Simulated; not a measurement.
Values are calculated unless marked as measured or tabulated.
All-electron atom: Lr53+ in [Kr] 4d10 4f4.

Code: a radial shooting solver on a logarithmic mesh with Libxc functionals. Model: scalar-relativistic Kohn-Sham, BLYP, spin-polarised, spherical densities, finite nucleus; open shells are filled with parallel spins first (spin-orbit coupling, left out, can overturn this in heavy ions); Fermi nuclear charge, rms radius 5.95 fm (estimated from 0.836 A^(1/3) + 0.57 fm).

Energy parts (Ry):
part                        energy
total                  -71096.3612
kinetic                 89262.6587
electron-nucleus      -174725.9572
Hartree                 15315.9680
exchange-correlation     -949.0307

Orbitals (lengths in bohr, moments of r in powers of bohr):
| orbital | occ. | eigenvalue (Ry) | <r> |
|---|---|---|---|
| 1s down | 1 | -11492.27 | 0.01143 |
| 1s up | 1 | -11492.26 | 0.01143 |
| 2s up | 1 | -2401.832 | 0.04790 |
| 2s down | 1 | -2401.810 | 0.04790 |
| 2p up | 3 | -1942.194 | 0.04632 |
| 2p down | 3 | -1942.171 | 0.04632 |
| 3s up | 1 | -765.4650 | 0.1235 |
| 3s down | 1 | -764.8855 | 0.1235 |
| 3p up | 3 | -640.4019 | 0.1302 |
| 3p down | 3 | -639.7545 | 0.1301 |
| 3d up | 5 | -551.5626 | 0.1191 |
| 3d down | 5 | -551.0548 | 0.1190 |
| 4s up | 1 | -328.7505 | 0.2547 |
| 4s down | 1 | -327.9202 | 0.2549 |
| 4p up | 3 | -285.1993 | 0.2745 |
| 4p down | 3 | -284.4570 | 0.2747 |
| 4d up | 5 | -250.3506 | 0.2762 |
| 4d down | 5 | -249.6076 | 0.2765 |
| 4f up | 4 | -219.4834 | 0.2548 |
| 4f down | 0 | -218.5691 | 0.2552 |

The highest occupied level is 4f up at -2986.2 eV. The density falls to 0.001 e/bohr^3 at r = 0.82 bohr. Spin moment in Bohr magnetons: 4.

Timing: the run behind this took 0.21 s of wall time on one thread (processor not recorded).
